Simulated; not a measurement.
Reactions of `FC1OC1F`.

Calculated with an electronic-structure code (gas phase, PBE0-D4/def2-TZVP geometries, no zero-point term in ΔE). CCSD(T)/CBS is the MP2 limit (def2-TZVPP, def2-QZVPP) plus CCSD(T) − MP2 in def2-TZVPP, frozen cores. This one scheme is used for every species, atoms too. No spin–orbit coupling; open shells (•) take unrestricted orbitals. Spin–orbit coupling would lower the free atoms: a little for C, F, O. One conformer a species, not always the lowest.

(1) Order these by ΔE at CCSD(T)/CBS, lowest first. (Best estimate.)
A. `F[C@@H]1O[C@H]1F` + H₂ → `FC1CO1` + H–F
B. `F[C@@H]1O[C@H]1F` → 2 C• + 2 F• + 2 H• + O•
C. `F[C@@H]1O[C@H]1F` + HCl → `F[C@H]1O[C@@H]1Cl` + H–F
D. `F[C@@H]1O[C@H]1F` + `FCF` → `FC(F)[C@H]1O[C@H]1F` + H–F
E. `F[C@@H]1O[C@H]1F` + SiH₄ → `F[C@H]1O[C@H]1[SiH3]` + H–F

Largest T1 diagnostic: 0.013, for `F[C@@H]1O[C@H]1F`.

Answers

(1) A (-0.87 eV), E (-0.57 eV), D (-0.48 eV), C (-0.07 eV), B (+29.33 eV).

Wall times of runs on species here: MP2/def2-QZVPP single point (5 runs), 6.5 to 26 s each. They ran on 2 to 4 threads of various Arm Neoverse and Intel Xeon processors (where recorded). Some shared hosts; development build.
